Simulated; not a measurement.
Species: C4H5GeO, charge 0, multiplicity 2. It need not be the lowest isomer of its formula. 
Coordinates optimised at B3LYP-D3(BJ)/def2-TZVP:
```
C
C 1 1.3674
H 2 1.0762 1 126.60
O 1 1.3767 2 109.88 3 180.00
C 4 1.3713 1 107.78 2 0.00
C 5 1.3456 4 107.81 1 0.00
H 5 1.0740 6 135.34 2 180.00
Ge 1 1.9427 2 132.07 3 0.00
H 8 1.5350 1 106.63 2 0.00
H 8 1.5368 9 110.30 1 -119.54
H 8 1.5368 9 110.30 10 -120.92
```
Charge 0, spin multiplicity 2.

Quantity: atomisation energy (electronic, to ground-state atoms), in kJ/mol. Cores are frozen in the correlated levels unless marked. UHF or UKS for open shells. No spin-orbit coupling. Frozen are the shells of the preceding noble gas and the d and f shells that filled before the atom's block. No relativistic terms. The coupled-cluster limit lacks core correlation, which all-electron functionals hold. CBS(X,Y): correlation extrapolated as X^-3; Hartree-Fock from the larger set.

```
level                               program  atomisation energy (kJ/mol)
---------------------------  --------------  ---------------------------
HF/cc-pVDZ                          unnamed                       3028.3
revPBE-D3(BJ)/def2-TZVPD    unnamed + dftd3                       4405.6
HSE06-D4/def2-TZVPD         unnamed + dftd4                       4448.3
CAM-B3LYP-D3(BJ)/def2-TZVPD  unnamed + dftd3                       4397.0
LC-wPBE-D4/def2-TZVPD       unnamed + dftd4                       4435.2
B2GP-PLYP-D4/def2-TZVPD     unnamed + dftd4                       4326.0
```

### Question
What does CCSD(T)/CBS(cc-pVTZ,cc-pVQZ) give?

### Answer
4364.1 kJ/mol, so B2GP-PLYP-D4/def2-TZVPD differs from it by -38.1 kJ/mol.
